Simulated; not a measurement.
`B[CH](Cl)[Zn][F]` and `BC([SiH3])Cl` differ in one atom or group.

PBE0-D4/def2-TZVP geometries, multiplicity 1. Each molecule was computed in one conformer, which needn't be the lowest.

Scalar relativity is left out up to krypton.

| property | `B[CH](Cl)[Zn][F]` |
| --- | --- |
| HOMO–LUMO gap (PBE/def2-TZVPP) / eV | 4.22 |
| size of the dipole moment (B3LYP/def2-TZVPP) / D | 2.03 |
| HOMO energy (PBE/def2-TZVPP) / eV | -6.98 |
| HOMO–LUMO gap (B3LYP/def2-TZVPP) / eV | 5.79 |
| LUMO energy (PBE0/def2-TZVPP) / eV | -1.91 |
| LUMO energy (B3LYP/def2-TZVPP) / eV | -2.11 |

(1) Give the same properties after the change, and the shifts. (Best estimate.)

Results:

(1) The calculation gave: 
| property | `BC([SiH3])Cl` | shift |
| --- | --- | --- |
| HOMO–LUMO gap (PBE/def2-TZVPP) / eV | 3.98 | -0.24 |
| size of the dipole moment (B3LYP/def2-TZVPP) / D | 1.52 | -0.51 |
| HOMO energy (PBE/def2-TZVPP) / eV | -6.75 | 0.23 |
| HOMO–LUMO gap (B3LYP/def2-TZVPP) / eV | 5.79 | 0.00 |
| LUMO energy (PBE0/def2-TZVPP) / eV | -1.80 | 0.11 |
| LUMO energy (B3LYP/def2-TZVPP) / eV | -2.01 | 0.10 |

Dipoles are sizes alone; their direction can turn.

B3LYP here is the variant with VWN-RPA as its local correlation; programs differ in this.

Positive LUMOs are unbound, so they and the gaps depend on the basis.

Wall-clock times of runs on species here (8 to 10 atoms): PBE0-D4/def2-TZVPP single point (2 runs), 3.2 to 7.5 s each on 2 to 4 threads; PBE0-D4/def2-TZVP relaxation (2 runs), 32 to 69 s each on 2 to 4 threads; PBE0-D4/def2-TZVP vibrational analysis, 4.4 min on 2 threads. They ran on Arm Neoverse V2 or Intel Xeon Platinum 8259CL. The hosts were shared with other jobs. The program was a development build.
